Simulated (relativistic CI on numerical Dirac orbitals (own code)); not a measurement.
Ions with 94 electrons, Pu to Lr9+

These numbers are calculated, not measured: Dirac-Coulomb-Breit CI, KLI orbitals optimised for each configuration, a model potential for QED, valence Slater integrals scaled by 0.9, P86 correlation energy added to each configuration (own radial code, finite nucleus).

Configurations in the expansion (outside the closed core [Xe] 4f14 5d10 6p6): 5f⁸6s², 5f¹⁰, 5f⁹6s, 5f⁶6s²7s². The list is cut by size and lacks configurations that can hold low levels.

Energies above each ion's lowest level, in eV. Levels are followed by their leading LS label, which can pass from one level to another where the coupling changes.

```
 Ion  5f⁸6s² ⁷F6  5f⁸6s² ⁷F5  5f⁸6s² ⁷F4  5f⁸6s² ⁷F3  5f⁸6s² ⁷F2  5f⁸6s² ⁷F1  5f⁸6s² ⁷F0
  Pu                                                                                    
 Am+                                                                                    
Cm2+           0     0.46196     0.50588     0.75914      0.8446     0.96051     0.99388
Bk3+           0     0.58077     0.58203     0.92744      1.0154       1.177      1.2142
Cf4+           0      0.7126      0.6421      1.1024      1.1791      1.4014      1.4384
Es5+           ?           ?           ?           ?           ?           ?           ?
Fm6+           0      1.0257     0.71809      1.4877      1.4831      1.8918      1.9085
Md7+           0      1.2112     0.73701      1.7034        1.62       2.163      2.1541
No8+           0      1.4184      3.4605      1.9375      1.7456      2.4542      2.4056
Lr9+           0      1.6492      3.7403      2.1923      1.8603      2.7673      2.6617
```

(1) Fill in the row of Es5+.

In the calculation the lowest level changes from 5f⁶6s²7s² ⁷F0 to 5f⁸6s² ⁷F6 at Cm2+.

Between Z = 100 and 103 the energy of 5f⁸6s² ⁷F5 follows a local power law Z^16.1. For orientation: electrostatic splittings inside a shell grow about linearly with the screened charge, excitations that change n as its square, and fine structure as its fourth power; written in Z itself the exponents are larger, since the screened charge grows faster in proportion.

For Am+ NIST ASD gives another ground level, 5f7 7s 9S°4.

The members near neutrality are the least accurate: they can be off by several eV, miss lower levels of configurations outside the list, or start from a wrong lowest level.

## Answers

(1) 5f⁸6s² ⁷F6 0, 5f⁸6s² ⁷F5 0.86018, 5f⁸6s² ⁷F4 0.68707, 5f⁸6s² ⁷F3 1.2882, 5f⁸6s² ⁷F2 1.3357, 5f⁸6s² ⁷F1 1.6387, 5f⁸6s² ⁷F0 1.6697 (eV).

Timing: 10 timed runs behind this took 0.5 to 1 s of wall time each (median 0.55 s), on one thread of Intel Xeon 6975P-C (Granite Rapids). The hosts were shared with other jobs.
